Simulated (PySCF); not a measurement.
Identify the unknown among the candidates.

All candidates are C8H11N.

- Rotational structure: rotational constants A, B, C: 2.652, 1.421, 0.999 GHz [PBE0-D3(BJ)/def2-SVP]
- UV, strongest line: among the 10 lowest singlet transitions: S9 at 6.57 eV (189 nm, f = 0.332) [TDDFT B3LYP/def2-SVPD]
- Polarisability: 104.8 au [B3LYP/def2-SVPD]
- NMR, other nuclei: isotropic shieldings of nuclei other than C and H, by class: 195 (1 N) ppm [GIAO CAM-B3LYP/pcSseg-1]
- Triplet: lowest triplet excitation (Tamm–Dancoff): 3.85 eV [TDA B3LYP/def2-SVPD]
- Valence photoelectron: vertical ionisation energy: 7.60 eV [ΔSCF B3LYP/def2-SVPD]
- 13C NMR: chemical shifts (computed TMS as zero) by class: 154.4 (1 C), 139.6 (1 C), 137.4 (1 C), 133.7 (1 C), 125.6 (1 C), 120.6 (1 C), 27.7 (1 C), 16.2 (1 C) ppm [GIAO CAM-B3LYP/pcSseg-1]

The electronic properties come from PySCF, for the isolated species, density fitting. Levels stand in brackets. Isolated species at its PBE0-D3(BJ)/def2-SVP geometry (one conformer only). Each NMR value is the plain mean over a class of atoms that symmetry, rotation or inversion makes alike.

Question: Which candidate is it?
A. `Cc1ccc(CN)cc1`
B. `CCc1ccccc1N`
C. `CNc1ccccc1C`

Answer: B. It is `CCc1ccccc1N`. Numbering: `[CH3:1][CH2:2][c:3]1[cH:4][cH:5][cH:6][cH:7][c:8]1[NH2:9]`. Its formula, C8H11N, gives 4 degrees of unsaturation: 1 ring and 3 π bonds in the structure found (Kekulé form). 8 carbons fall into 8 classes; from least to most shielded: aromatic carbon bearing nitrogen [C8] (154.4 ppm), aromatic CH carbon [C4] (139.6 ppm), aromatic CH carbon [C6] (137.4 ppm), substituted aromatic carbon [C3] (133.7 ppm), aromatic CH carbon [C5] (125.6 ppm), aromatic CH carbon [C7] (120.6 ppm), benzylic-type carbon [C2] (27.7 ppm), methyl carbon [C1] (16.2 ppm). The other shieldings belong to: 195 ppm, aniline-type nitrogen [N9]. The first electron is taken from the HOMO, whose largest Löwdin shares are 0.25 on the aniline-type nitrogen, 0.17 on an aromatic CH carbon, 0.14 on the aromatic carbon bearing nitrogen and 0.12 on the substituted aromatic carbon. The optimised geometry has point group C1 and is an asymmetric top.

The others, at the same levels:
- `Cc1ccc(CN)cc1` fails: it has 6 carbon classes against 8; its computed 13C shifts are 154.3 (1 C), 145.7 (1 C), 138.8 (2 C), 136.8 (2 C), 51.9 (1 C), 22.2 (1 C) ppm, rotational constant A is 4.411 GHz (against 2.652 GHz) and smallest rotational constant is 0.830 GHz (against 0.999 GHz).
- `CNc1ccccc1C` fails: its computed vertical ionisation energy is 7.32 eV (against 7.60 eV), static isotropic polarisability is 106.6 au (against 104.8 au) and rotational constant A is 2.468 GHz (against 2.652 GHz).

Each candidate is one conformer, not necessarily the lowest. Dipoles, sizes and rotational constants follow the conformer. The torsions of the flexible species, by atom-mapped SMILES:
- `[CH3:1][CH2:2][c:3]1[cH:4][cH:5][cH:6][cH:7][c:8]1[NH2:9]`: C1–C2–C3–C4 -98°, H–N9–C8–C7 18°, H–N9–C8–C7 155°
- `[CH3:1][c:2]1[cH:3][cH:4][c:5]([CH2:6][NH2:7])[cH:8][cH:9]1`: C4–C5–C6–N7 -88°, H–N7–C6–C5 -57°, H–N7–C6–C5 58°
- `[CH3:1][NH:2][c:3]1[cH:4][cH:5][cH:6][cH:7][c:8]1[CH3:9]`: C1–N2–C3–C4 -9°

Wall time of the runs with 20 atoms in the input: CAM-B3LYP/pcSseg-1 NMR shielding (2 runs), 45 to 70 s each; PBE0-D3(BJ)/def2-SVP geometry optimisation (3 runs), 66 s to 2.4 min each; TDDFT B3LYP/def2-SVPD (2 runs), 2.3 to 6.5 min each. They ran on one thread (processor not recorded). The times give a sense of scale, and aren't a controlled comparison.
